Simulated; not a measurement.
Results of a calculation; reference values are marked as such.
All-electron atom: the actinium ion Ac5+ in [Hg] 6p4.

Level of theory: scalar-relativistic Kohn-Sham, BLYP, spin-polarised, spherical densities, finite nucleus; open shells are filled with parallel spins first (spin-orbit coupling, left out, can overturn this in heavy ions); Fermi nuclear charge, rms radius 5.6697 fm (a radial shooting solver on a logarithmic mesh with Libxc functionals).

Energy parts (hartree):
total: -25687.5898
kinetic: 29787.7464
electron-nucleus: -64510.2496
Hartree: 9479.2039
exchange-correlation: -444.2904

Orbitals (lengths in bohr, moments of r in powers of bohr; r(max) is where P^2 peaks):
orbital  occ.  eigenvalue (hartree)       <r^4>    r(max)      <r^2>
1s up       1             -3933.966   2.334e-07  0.008618  0.0002873
1s down     1             -3933.963   2.334e-07  0.008618  0.0002873
2s up       1             -727.8275  0.00003247   0.05080   0.004311
2s down     1             -727.8260  0.00003247   0.05080   0.004311
2p up       3             -611.8965  0.00002863   0.04302   0.003790
2p down     3             -611.8942  0.00002863   0.04302   0.003790
3s up       1             -182.8640    0.001149    0.1435    0.02761
3s down     1             -182.8621    0.001149    0.1435    0.02761
3p up       3             -150.3791    0.001339    0.1455    0.02926
3p down     3             -150.3770    0.001339    0.1455    0.02926
3d up       5             -120.6498    0.001031    0.1187    0.02431
3d down     5             -120.6478    0.001031    0.1187    0.02431
4s up       1             -46.78463     0.02373    0.3204     0.1287
4s down     1             -46.78147     0.02373    0.3204     0.1287
4p up       3             -36.15319     0.03252    0.3408     0.1492
4p down     3             -36.14988     0.03252    0.3408     0.1492
4d up       5             -24.93416     0.04155    0.3445     0.1639
4d down     5             -24.93052     0.04154    0.3445     0.1639
4f up       7             -12.86333     0.05176    0.3019     0.1687
4f down     7             -12.85946     0.05173    0.3019     0.1686
5s up       1             -11.44312      0.4556    0.6736     0.5691
5s down     1             -11.43486      0.4552    0.6737     0.5690
5p up       3              -8.22689      0.7532    0.7479     0.7246
5p down     3              -8.21867      0.7499    0.7480     0.7236
5d up       5              -4.72553       1.638    0.8556      1.039
5d down     5              -4.71212       1.610    0.8553      1.032
6s up       1              -3.20366       9.912     1.444      2.665
6s down     1              -3.14873       9.851     1.437      2.651
6p up       3              -2.38103       19.29     1.690      3.704
6p down     1              -2.31998       19.73     1.685      3.732

The highest occupied level is 6p down at -63.130 eV. Summed over all electrons, <r^2> = 41.65 bohr^2, which gives a Langevin (diamagnetic) susceptibility term of -33 x 10^-6 cm^3/mol. The density falls to 0.001 e/bohr^3 at r = 3.39 bohr. For comparison, the ionisation energy in NIST's Atomic Spectra Database is 67 eV (theoretical). In exact Kohn-Sham theory the highest level is minus the ionisation energy, but local and semilocal functionals leave it too shallow, through self-interaction and a potential that decays too fast; potentials with the right tail come closer.

The run behind this needed 0.32 s (wall time) on one thread (processor not recorded).
